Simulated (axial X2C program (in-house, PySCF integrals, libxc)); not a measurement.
# What spin–orbit coupling does to BhCl⁺

Calculated with an in-house relativistic program for diatomic molecules. Spin-free means the one-electron spin-free X2C Hamiltonian; two-component (2c) means X2C with spin–orbit coupling and atomic mean-field two-electron Coulomb and Gaunt terms, so the difference of the two also holds small scalar two-electron terms. Basis: Bh dyall-v2z [12s14p11d8f], Cl dyall-v2z [6s6p1d] (cores contracted in-house); Gaussian nuclei, density fitting, unrestricted open shells. Masses: Bh 270 u (mass number), Cl 34.969 u.

Spin-free state: M_S = 5/2, Λ = 0 (beyond evenly filled blocks: σα, π+α, π-α, δ+α, δ-α); fragments Bh+ + Cl.

```tsv
level	Re (Å)	ωe (cm⁻¹)	De (eV)	μ (D)
r2SCAN	2.238	448.2	3.291	-1.44
```

Dipoles are positive if Cl is the positive end and refer to the centre of mass.

Two-component determinant lowest at the distance of the search:

Ω = 5/2 (⟨Sz⟩ = 2.37, ⟨Lz⟩ = 0.13 at r2SCAN); fragments Bh+ + Cl.

```tsv
level	Re (Å)	ωe (cm⁻¹)	μ (D)
r2SCAN	2.229	450.1	-1.26
```

(1) From the two tables, how do the constants change at the r2SCAN level (2c against spin-free)?

The state is a single determinant with fixed occupations, the lowest that a limited PBE0 search found. De is counted from the lowest determinant-based energies of the atoms at the same level, without counterpoise correction. De is not given where an atomic determinant may have missed its ground term or J level, or where the truncated virtual space spoils (T). Density functionals use the spin component along the axis (collinear). PBE0 can misorder states that lie within some tenths of an eV, so this need not be the ground state of the molecule. The nearest other spin-free determinant of the search, M_S = 3/2, Λ = 1, lies 0.70 eV up at the distance of the search. The functionals have no current-density term, which raises determinants with orbital currents, atoms included. With several unpaired electrons one determinant need not be a pure state. This is the top spin component of a Σ state; components of lower Ω are not single determinants and can lie lower. Under one Hamiltonian the search converged a single determinant, so lower ones may well exist.

Results:

(1) At the r2SCAN level Re decreases by 0.009 Å and ωe rises by 1.9 cm⁻¹.

Two timed runs behind this (inputs of 2 atoms) needed 13 s of wall time each, on one thread of Arm Neoverse N1. The hosts were shared with other jobs, which can slow a run.
